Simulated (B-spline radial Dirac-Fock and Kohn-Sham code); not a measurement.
## How core holes in Ds⁵⁺ decay

System: Ds⁵⁺ in the configuration [Rn] 5f14 6d5 (predicted ground configuration).

Method: one-electron (LDA, Dirac) transition rates at Dirac-Fock energies. Computed with a radial finite-basis atomic code.

Partial widths are in eV. Coster-Kronig decay leaves a hole in the same principal shell; its rates are the weakest part of the model, often 1.5 to 2.5 times too large and more for N holes. Holes without an open Auger channel, or with an unreliable SCF state, are not listed.

```
 hole  radiative  Auger  Coster-Kronig  total  fluorescence yield  lifetime (fs)
   1s        183   3.18              0    186               0.983        0.00354
   2s       6.51   2.55           12.0   21.1               0.309         0.0312
2p1/2       10.3   3.20           2.38   15.9               0.649         0.0414
2p3/2       8.21   5.74              0   14.0               0.588         0.0472
   3s      0.390   2.11           18.7   21.2              0.0184         0.0311
3p1/2      0.369   2.17           14.9   17.5              0.0211         0.0376
3p3/2      0.411   3.67           11.0   15.1              0.0273         0.0437
3d3/2      0.588   5.07          0.685   6.34              0.0927          0.104
3d5/2      0.527   5.51              0   6.04              0.0873          0.109
   4s     0.0338  0.854           14.4   15.3             0.00221         0.0431
4p1/2     0.0372  0.912           19.1   20.0             0.00185         0.0328
4p3/2     0.0223   1.13           9.09   10.2             0.00218         0.0643
4d3/2     0.0168   1.32           5.17   6.51             0.00259          0.101
4d5/2     0.0135   1.48           4.91   6.40             0.00210          0.103
4f5/2   0.000627   1.34              0   1.34            0.000467          0.490
4f7/2   0.000535   1.45              0   1.45            0.000368          0.453
```
